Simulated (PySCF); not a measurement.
Members of the series GeXY, Y = chloro; each row names its spin state. Gas-phase values, no solvent. One relaxed conformer stands for each flexible species; it need not be the lowest. Strings in code marks are SMILES.

The highest occupied spin orbital from two functionals at the same geometries (B3LYP-D3(BJ)/def2-TZVP), both in PySCF: PBE-D3(BJ)/def2-TZVP and B3LYP-D3(BJ)/def2-TZVP. B3LYP has the VWN-RPA correlation part, as in Gaussian. 

```
species                                                                                  PBE-D3(BJ)/def2-TZVP (eV)  B3LYP-D3(BJ)/def2-TZVP (eV)
---------------------------------------------------------------------------------------  -------------------------  ---------------------------
X = chloro, multiplicity 3 (`[Ge]([Cl])[Cl]` (excited triplet))                                              -4.26                        -5.07
X = hydroxy, multiplicity 3 (`[OH][Ge][Cl]` (excited triplet; H–O–Ge–Cl torsion 97°))                        -3.99                        -4.81
X = amino, multiplicity 3 (`[NH2][Ge][Cl]` (excited triplet))                                                -3.82                        -4.59
X = silyl, multiplicity 3 (`[SiH3][Ge][Cl]` (excited triplet))                                               -4.32                        -5.04
X = cyano, multiplicity 3 (`[C]([Ge][Cl])#N` (excited triplet))                                              -5.13                        -5.91
X = mercapto, multiplicity 3 (`[SH][Ge][Cl]` (excited triplet; H–S–Ge–Cl torsion 92°))                       -4.33                        -5.09
X = vinyl, multiplicity 3 (`C=[CH][Ge][Cl]` (excited triplet; C–C–Ge–Cl torsion 0°))                         -4.09                        -4.77
X = formyl, multiplicity 3 (`O=[CH][Ge][Cl]` (excited triplet; O–C–Ge–Cl torsion 180°))                      -4.90                        -5.60
X = isocyano, multiplicity 3 (`[C-]#[N+][Ge][Cl]` (excited triplet))                                         -4.75                        -5.54
X = H, multiplicity 3 (`[Cl][GeH]` (excited triplet))                                                        -4.37                        -5.13
```

Over these rows, drawn at random from the members with no instability flagged (it was tested for open shells, ions and some series alone), PBE minus B3LYP-D3(BJ): mean +0.76 eV, from +0.67 eV to +0.81 eV.
